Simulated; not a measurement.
All-electron atom: Co III in [Ar] 3d7.

Calculated with a radial shooting solver on a logarithmic mesh with Libxc functionals: Dirac Kohn-Sham, PBE, spin-unpolarised, spherical densities, finite nucleus; open shells are shared between the two j in proportion to 2j + 1; Fermi nuclear charge, rms radius 3.7875 fm.

Energy parts (hartree):
| part | energy |
|---|---|
| total | -1392.22516 |
| kinetic | 1413.14578 |
| electron-nucleus | -3320.96777 |
| Hartree | 574.55482 |
| exchange-correlation | -58.95800 |

Orbitals (lengths in bohr, moments of r in powers of bohr; r(90%) holds 90 % of the orbital's charge):
| orbital | occ. | eigenvalue (hartree) | r(90%) |
|---|---|---|---|
| 1s1/2 | 2 | -279.6837 | 0.100 |
| 2s1/2 | 2 | -33.71785 | 0.396 |
| 2p1/2 | 2 | -29.34221 | 0.365 |
| 2p3/2 | 4 | -28.79732 | 0.370 |
| 3s1/2 | 2 | -4.46332 | 1.16 |
| 3p1/2 | 2 | -3.15876 | 1.25 |
| 3p3/2 | 4 | -3.09087 | 1.26 |
| 3d3/2 | 2.8 | -0.99891 | 1.76 |
| 3d5/2 | 4.2 | -0.99163 | 1.77 |

The highest occupied level is 3d5/2 at -26.984 eV. The density falls to 0.001 e/bohr^3 at r = 3.02 bohr.

The calculation behind this took 0.08 s (wall time) on one thread (processor not recorded).
